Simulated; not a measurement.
# Which is lower?

Two relaxed structures of C2H5BO, closed shell (PBE0-D4/def2-TZVP; forces vanish, vibrations not checked).

A:

B1  (0.460, 0.328, 0.353)
C2  (-0.611, 0.026, 1.293)
C3  (0.810, -0.853, -0.508)
O4  (1.730, -0.891, -1.442)
H5  (1.052, 1.368, 0.213)
H6  (2.154, -0.022, -1.490)
H7  (-1.031, 0.723, 2.014)
H8  (-1.077, -0.958, 1.331)
H9  (0.314, -1.821, -0.433)
(Å)

B:

B1  (-0.165, 0.791, -0.174)
C2  (-0.203, -0.213, 0.975)
C3  (0.326, -0.634, -0.407)
O4  (1.676, -0.909, -0.639)
H5  (-0.214, 1.924, -0.512)
H6  (1.878, -1.762, -0.243)
H7  (0.525, 0.041, 1.749)
H8  (-1.062, -0.748, 1.365)
H9  (-0.376, -1.309, -0.904)
(Å)

Program: an electronic-structure code. Basis: def2-TZVPP. Cores are frozen in the correlated methods. B3LYP uses VWN-RPA correlation.

(1) Which structure is lower at CCSD(T), and by how much? (Judge from chemistry; the value comes from the calculation.)

No T1 diagnostic of these runs exceeds 0.020. The restricted Hartree–Fock reference is unstable towards an unrestricted one at one or more of these structures. A large double-excitation amplitude points to some diradical character; no triplet was computed.

Results:

(1) By the calculation: A, by 38.0 kJ/mol (electronic energy, against the other). By their contacts, A is C₂H₅BO ([CH2][BH][CH][OH]) and B is C₂H₅BO ([OH][CH]1[BH][CH2]1).

All methods give the same order:

| method | E(B) − E(A) (kJ/mol) |
| --- | --- |
| PBE-D4 | 48.2 |
| r2SCAN-D4 | 40.9 |
| PBE0-D4 | 22.1 |
| B3LYP-D4 | 45.8 |
| wB97M-V | 15.4 |
| HF | 2.1 |
| MP2 | 24.6 |
| CCSD | 20.7 |
| CCSD(T) | 38.0 |

Labels in which every atom is bracketed show which atoms are joined, not bond orders.

For scale, one of the runs: CCSD(T)/def2-TZVPP, 194 basis functions, launched by `dft run in.yaml --threads 2 --pin off --events-out ev --progress --plain --max-ram 4352MiB`. Time: 65 s of wall clock on 2 CPU threads of an Arm Neoverse V2; the host was shared. Peak host memory: 2.3 GiB.
